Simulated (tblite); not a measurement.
Compound: C5H6ClN3.
InChI=1S/C5H6ClN3/c1-3-4(2)7-9-8-5(3)6/h1-2H3

Level: GFN2-xTB in tblite, geometry and Hessian alike; calculated harmonic values, unscaled, isolated species. Against measured fundamentals such values can be off by several per cent, at times by over 20.

Harmonic wavenumbers (cm⁻¹): 66.1, 86.7, 143.2, 181.1, 229.8, 251.6, 277.8, 378.9, 436.7, 496.0, 527.5, 530.1, 656.2, 744.5, 853.0, 905.1, 986.8, 1003.9, 1025.5, 1034.9, 1118.4, 1191.7, 1223.4, 1325.6, 1381.0, 1389.4, 1395.4, 1439.7, 1452.5, 1460.3, 1463.6, 1471.0, 1501.0, 3007.4, 3011.6, 3020.4, 3023.8, 3066.9, 3072.9.

A = 2380, B = 1206, C = 808.4 MHz; mass 143.025 u (most abundant isotopes); point group Cs, symmetry number 1.

**Question.** What is the zero-point energy?

**Answer.** Half the sum of the wavenumbers: 23416 cm⁻¹ = 66.95 kcal/mol.

**Question.** What is S at 400 K and 1 bar for an ideal gas of classical rigid rotors and harmonic oscillators?

**Answer.** Translation 42.27, rotation 30.19, vibration 32.09: S = 104.5 cal/(mol K).

**Question.** And Cp and H(400 K) − H(0)?

**Answer.** Cp = 41.07 cal/(mol K), of which vibrations give 33.12 (their classical limit is 39 R = 77.5); H(400 K) − H(0) = 9.99 kcal/mol without the zero-point energy, 6.81 from vibrations.

**Question.** What must be added to the electronic energy to get the Gibbs energy at 400 K and 1 bar?

**Answer.** ZPE + [H(400 K) − H(0)] − T·S = 66.95 + 9.99 − 41.82 = 35.12 kcal/mol.

**Question.** Blend soft modes into free rotors: weight 1/[1 + (100 cm⁻¹/ν̃)⁴] for the oscillator and the rest for a rotor with moment μB/(μ + B), μ = h/(8π²ν), B = 10⁻⁴⁴ kg m². What vibrational entropy results?

**Answer.** 30.22 cal/(mol K) in place of 32.09, which changes −T·S at 400 K by +0.75 kcal/mol.

**Question.** Which modes carry the vibrational entropy at 400 K?

**Answer.** 66.1 cm⁻¹: 4.85; 86.7 cm⁻¹: 4.31; 143.2 cm⁻¹: 3.33; 181.1 cm⁻¹: 2.87; 229.8 cm⁻¹: 2.42; 251.6 cm⁻¹: 2.25 cal/(mol K); the other 33 give 12.05 together.

Hindered rotation and anharmonicity are outside this model.
